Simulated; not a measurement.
Reactions of CH8SiSn, SMILES `[CH3][SnH2][SiH3]`.

Computed with an electronic-structure code on PBE0-D4/def2-TZVP structures; ΔE is electronic, products minus reactants. CBS: MP2 limit from def2 TZ/QZ plus the TZ coupled-cluster correction, frozen cores. This one scheme is used for every species, atoms too. No spin–orbit coupling; open shells (•) take unrestricted orbitals. Spin–orbit coupling would lower the free atoms: a little for C, Si; strongly for Sn. Elements past krypton have def2 core potentials. For In, Sn outer-core shells are correlated without core-valence functions, so the limit isn't a true one: a few kJ/mol of doubt a bond, and 10 to 20 or more in all where bonds break to atoms. Each species was taken in one conformer, which may not be the lowest.

**Question.** Order these by ΔE at CCSD(T)/CBS, lowest first. (An estimate is asked.)
A. `[CH3][SnH2][SiH3]` + `[NH2][InH][Cl]` → `[CH3][SnH2][SiH2][InH][Cl]` + NH₃
B. `[CH3][SnH2][SiH3]` + `[OH][AlH2]` → `[AlH2][O][SnH2][SiH3]` + CH₄
C. `[CH3][SnH2][SiH3]` → C• + 8 H• + Si• + Sn•
D. `[CH3][SnH2][SiH3]` + `[CH3][InH][CH2]Cl` → `[CH3][SnH2][SiH2]Cl` + `[CH3][InH][CH3]`
E. `[CH3][SnH2][SiH3]` + `CB(C)N` → `CB(C)N[SiH3]` + `[CH3][SnH3]`
F. `[CH3][SnH2][SiH3]` + `BC(=N)F` → `[BH2][SnH]([CH3])[SiH3]` + `N=CF`

**Answer.** D (-37.0 kcal/mol), B (-12.8 kcal/mol), A (-9.2 kcal/mol), E (-2.1 kcal/mol), F (+2.6 kcal/mol), C (+783.6 kcal/mol).

Largest T1 diagnostic: 0.014, for `BC(=N)F`.

Wall-clock times of runs on species here: PBE0-D4/def2-TZVP vibrational analysis (13 runs), 1.7 s to 4.8 min each. They ran on 2 to 4 threads of various AMD EPYC and Arm Neoverse processors (where recorded), plus one NVIDIA H100 GPU for one of the runs. Some shared hosts and GPUs; development build.
